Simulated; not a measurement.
Md53+, configuration [Kr] 4d10 4f2. All-electron calculation, non-relativistic Kohn-Sham, PBE, spin-polarised, spherical densities, point nucleus; open shells are filled with parallel spins first (spin-orbit coupling, left out, can overturn this in heavy ions); relativity is left out, which matters for an element this heavy. Program: a radial shooting solver on a logarithmic mesh with Libxc functionals.

Unscreened Slater integrals over Kohn-Sham orbitals (eV). They are taken over the spin-up orbitals.

F0(4f,4f): 95.459
F2(4f,4f): 51.693
F4(4f,4f): 34.038
F6(4f,4f): 25.008
F0(4f,4d): 89.098
F2(4f,4d): 44.134
F4(4f,4d): 28.523
G1(4f,4d): 42.593
G3(4f,4d): 30.176
G5(4f,4d): 22.417
F0(4f,4p): 86.752
F2(4f,4p): 42.671
G2(4f,4p): 30.371
G4(4f,4p): 23.036
F0(4f,4s): 85.968
G3(4f,4s): 25.142
F0(4d,4d): 85.488
F2(4d,4d): 43.679
F4(4d,4d): 29.798
F0(4d,4p): 83.445
F2(4d,4p): 42.651
G1(4d,4p): 51.276
G3(4d,4p): 33.312
F0(4d,4s): 82.716
G2(4d,4s): 38.797
F0(4p,4p): 81.865
F2(4p,4p): 42.755
F0(4p,4s): 81.198
G1(4p,4s): 54.501
F0(4s,4s): 80.611

Derived for the open shells (J is the average intra-shell exchange parameter used in DFT+U). 4f: F4/F2 = 0.658, F6/F2 = 0.484, J = (286 F2 + 195 F4 + 250 F6)/6435 = 4.300 eV.

The run behind this took 0.17 s of wall time on one thread (processor not recorded).
